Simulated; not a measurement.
Reactions of `[SiH3]OCCCl`.

Program: an electronic-structure code. Geometries: PBE0-D4/def2-TZVP. ΔE: electronic, gas phase. CCSD(T)/CBS is the MP2 limit (def2-TZVPP, def2-QZVPP) plus CCSD(T) − MP2 in def2-TZVPP, frozen cores. This one scheme is used for every species, atoms too. DFT in def2-TZVPP. No spin–orbit coupling; open shells (•) take unrestricted orbitals. Spin–orbit coupling would lower the free atoms: a little for C, Cl, O, Si. def2 core potentials past Kr. Bonds to Ga, Ge, I, Se are less sure, by a few kJ/mol each and by 10 to 20 or more in all where they break to atoms, as the def2 sets lack core-valence functions. Scalar relativity is left out up to krypton. Each species was taken in one conformer, which may not be the lowest.

| reaction | ωB97M-V (kJ/mol) | r2SCAN-D4 (kJ/mol) | CCSD/CBS(def2) (kJ/mol) |
| --- | --- | --- | --- |
| `[SiH3]OCCCl` + `[NH2][GeH2][OH]` → `[NH2][GeH]([OH])[CH2]Cl` + `CO[SiH3]` | -20 | -20 | -21 |
| `[SiH3]OCCCl` + H₂O → `OCCO[SiH3]` + HCl | 15 | 15 | 21 |
| `[SiH3]OCCCl` + `CCO` → `CCOCCCl` + `O[SiH3]` | -11 | -13 | -11 |
| `[SiH3]OCCCl` + HI → `[SiH3]OCI` + `CCl` | 16 | 8 | 14 |
| `[SiH3]OCCCl` → `CCO[SiH2]Cl` | -176 | -179 | -176 |
| `[SiH3]OCCCl` + `F[CH2][GeH]1[CH2][O]1` → `[SiH3][GeH]1[CH2][O]1` + `FCOCCCl` | 65 | 55 | 71 |
| `[SiH3]OCCCl` + H₂ → `CCO[SiH3]` + HCl | -81 | -80 | -85 |
| `[SiH3]OCCCl` → 2 C• + Cl• + 7 H• + O• + Si• | 4278 | 4269 | 4217 |
| `[SiH3]OCCCl` → `OC[SiH2]CCl` | 84 | 83 | 92 |
| `[SiH3]OCCCl` + `[GaH2][SeH]` → `Cl[CH2][GaH][SeH]` + `CO[SiH3]` | -6 | -8 | -10 |

Problem. Give the CCSD(T)/CBS values in the same order. (Best estimate.)

Solution. The calculation gave: -22, 22, -12, 10, -175, 67, -81, 4273, 88, -11 kJ/mol.

Largest T1 diagnostic: 0.015, for `[SiH3][GeH]1[CH2][O]1`.

Wall-clock times of runs on species here (2 to 15 atoms): CCSD(T)/def2-QZVPP single point (5 runs), 0.15 to 28 s each on 2 threads; PBE0-D4/def2-TZVP vibrational analysis (16 runs), 0.15 s to 5.1 min each on 2 to 4 threads, plus one NVIDIA H100 GPU for one of the runs. They ran on various AMD EPYC and Arm Neoverse processors (where recorded). Some hosts and some GPUs were shared, and the program was a development build.
